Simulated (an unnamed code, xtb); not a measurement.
# Ranking isomers of C2H6FSi+

4 gas-phase structures of C2H6FSi+, found in a search over its isomers (lower ones may exist). Each was relaxed with GFN2-xTB; where two conformers were screened, the lower at r2SCAN-D4/def2-SVP is listed:

A. a singlet given by its coordinates
B. `FCC[SiH2+]`, a singlet
C. `C[Si+](C)F`, a singlet
D. `CC[SiH+]F`, a singlet

A (Å):

```xyz
10

C    -1.3710   -3.4035   -1.9639
C    -0.7294   -2.8929   -0.8889
F    -0.2737   -0.8270   -2.9608
Si   -1.2556   -0.8162   -1.7217
H    -0.8530   -3.6089   -2.8896
H    -2.4151   -3.6785   -1.9292
H     0.3511   -2.8112   -0.8830
H    -1.2098   -2.8726    0.0801
H    -2.6343   -0.7552   -2.1494
H    -0.6476   -0.1556   -0.5867
```

Close contacts (Å): C1–C2 1.35, C2–Si4 2.30, F3–Si4 1.58, C1–H5 1.08, C1–H6 1.08, C2–H7 1.08, C2–H8 1.08, Si4–H9 1.44, Si4–H10 1.45.

Problem. Estimate their order in r2SCAN-D4/def2-SVP energy at these geometries, lowest first.

Solution. Calculated order at r2SCAN-D4/def2-SVP: C (0.0), D (25.2), A (35.8), B (60.1) kcal/mol.

Energies above the lowest of each column, in kcal/mol; the last columns are at PBE0-D3(BJ)/def2-SVP geometries and were run for some of them only (a dash: not run or not comparable):

```json
{"structure": "C", "GFN2-xTB": "0.0", "HF/STO-3G": "0.0", "r2SCAN-D4/def2-SVP": "0.0", "PBE0-D3(BJ)/def2-SVP": "0.0", "CCSD(T)/def2-SVP + ΔMP2/def2-TZVPP": "0.0"}
{"structure": "D", "GFN2-xTB": "4.5", "HF/STO-3G": "21.0", "r2SCAN-D4/def2-SVP": "25.2", "PBE0-D3(BJ)/def2-SVP": "24.1", "CCSD(T)/def2-SVP + ΔMP2/def2-TZVPP": "23.7"}
{"structure": "A", "GFN2-xTB": "24.8", "HF/STO-3G": "59.0", "r2SCAN-D4/def2-SVP": "35.8", "PBE0-D3(BJ)/def2-SVP": "–", "CCSD(T)/def2-SVP + ΔMP2/def2-TZVPP": "–"}
{"structure": "B", "GFN2-xTB": "37.1", "HF/STO-3G": "32.2", "r2SCAN-D4/def2-SVP": "60.1", "PBE0-D3(BJ)/def2-SVP": "–", "CCSD(T)/def2-SVP + ΔMP2/def2-TZVPP": "–"}
```

Every level run on C puts it lowest or level with the lowest. Flexible structures stand in one conformer each, not always the lowest. Frequencies (PBE0-D3(BJ)/def2-SVP) were run for C, D alone. ΔMP2 is the change of the MP2 energy from the smaller to the larger basis.

Over these structures GFN2-xTB departs from r2SCAN-D4/def2-SVP by 8.2 kcal/mol on average once a common shift is removed. The r2SCAN-D4/def2-SVP energy: about 2.7 s on a shared host (unnamed code).

Hardware for the timed runs behind this: one thread of Arm Neoverse V2. The machines were shared, and the unnamed code was a development build.
